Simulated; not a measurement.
Geometry (Å), basis def2-TZVPD:
```xyz
2

Zn     0.00000     0.00000    -0.74981
Cl     0.00000     0.00000     1.32320
```

Output of a run of the program:

```
WARN dft: RAYON_NUM_THREADS=1 ignored (pool sized by the plan → 1); use --threads N
Functional definition: CAM-B3LYP
integrals: 0.04 GiB planned
833 factors; their error is unknown
integrals: 0.07 GiB planned
155 factors; integrals over basis functions are off by at most 2.6e-4 eV
mean field: 0.50 GiB planned
mean field evaluation 1: about -60930.1659 eV, gradient 4.0e1 eV
mean field evaluation 2: about -60927.5854 eV, gradient 6.8e1 eV
mean field evaluation 4: about -60935.1983 eV, gradient 2.9e0 eV
mean field evaluation 8: about -60935.2326 eV, gradient 6.5e-2 eV
mean field evaluation 16: about -60935.3204 eV, gradient 3.2e-5 eV
mean field -60935.32039625 eV, -2239.3317211185 hartree, gradient 3.2e-5 eV, S^2 2.004262; 1 other end points of the search recorded, 0 dependent functions left out
reference -60935.32049715 eV, -2239.3317248267 hartree; 24, 22 occupied and 73, 75 virtual orbitals, 833 factors
Total energy: -60935.32049715 eV, -2239.3317248267 hartree
```

### Question
Write an input that produces this run.

### Answer
One answer among several that fit: 
Input:
```yaml
crystal:
  periodic: [false, false, false]
  atoms:
    - {symbol: Zn, position_ang: [-0.00000000, -0.00000000, -0.74981373]}
    - {symbol: Cl, position_ang: [0.00000000, 0.00000000, 1.32320071]}
basis:
  gaussian:
    orbitals: def2-TZVPD
hamiltonian:
  xc: {name: CAM-B3LYP}
total_charge: 1
magnetization: {spin_polarized: true, initial_magnetization: 2}
```
